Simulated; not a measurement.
Reactions of BrH5Si2 (`[SiH3][SiH2]Br`).

Isolated molecules relaxed with PBE0-D4/def2-TZVP; ΔE leaves out vibrations. CCSD(T)/CBS adds triple-zeta CCSD(T) − MP2 to the extrapolated MP2 energy (def2 sets, frozen cores). This one scheme is used for every species. DFT in def2-TZVPP. For Br, Ge, Se outer-core shells are correlated without core-valence functions, which leaves a few kJ/mol of doubt a bond. Scalar relativity is left out up to krypton. One conformer a species, not always the lowest.

```
                                                                        reaction  B2PLYP (kJ/mol)
       `[SiH3][SiH2]Br` + `N[Si](F)(Cl)Br` → `Br[SiH2]Br` + `N[Si](F)([SiH3])Cl`               10
`[SiH3][SiH2]Br` + `[OH][Al]([OH])[Br]` → `[OH][Al]([Br])[O][SiH3]` + `[SiH3]Br`             -110
               `[SiH3][SiH2]Br` + `OBN[SiH3]` → `OBN([SiH3])[SiH3]` + `[SiH3]Br`              -45
                 `[SiH3][SiH2]Br` + `CC(=N)CCl` → `CC(=N)C[SiH3]` + `Cl[SiH2]Br`             -156
                                `[SiH3][SiH2]Br` + `BN` → `NB[SiH2][SiH3]` + HBr              105
        `[SiH3][SiH2]Br` + `[BH2][AlH][OH]` → `[BH2][AlH][O][SiH3]` + `[SiH3]Br`             -111
                                `[SiH3][SiH2]Br` + H₂Se → `[SeH][SiH2]Br` + SiH₄              -64
                        `[SiH3][SiH2]Br` + silanol → `[SiH3]O[SiH2][SiH3]` + HBr               -7
               `[SiH3][SiH2]Br` + `N[SiH](N)N` → `N[SiH](N)N[SiH3]` + `[SiH3]Br`              -54
                   `[SiH3][SiH2]Br` + `[Cl][GeH3]` → `[Cl][GeH2][SiH2]Br` + SiH₄              -14
```

Problem. Give the CCSD(T)/CBS values in the same order. (Best estimate.)

Solution. The program gave: 11, -105, -46, -156, 103, -104, -64, -4, -53, -14 kJ/mol.

Largest T1 diagnostic: 0.014, for `NB[SiH2][SiH3]`.

Wall-clock times of runs on species here (2 to 14 atoms): PBE0-D4/def2-TZVPP single point (26 runs), 0.45 to 5.5 s each; PBE0-D4/def2-TZVP relaxation (26 runs), 2 s to 3.1 min each; CCSD(T)/def2-TZVPP single point (26 runs), 0.89 s to 17 min each; PBE0-D4/def2-TZVP vibrational analysis (21 runs), 3.5 s to 2.9 min each. They ran on 2 to 4 threads of various AMD EPYC, Arm Neoverse and Intel Xeon processors (where recorded). Some hosts were shared, and the program was a development build.
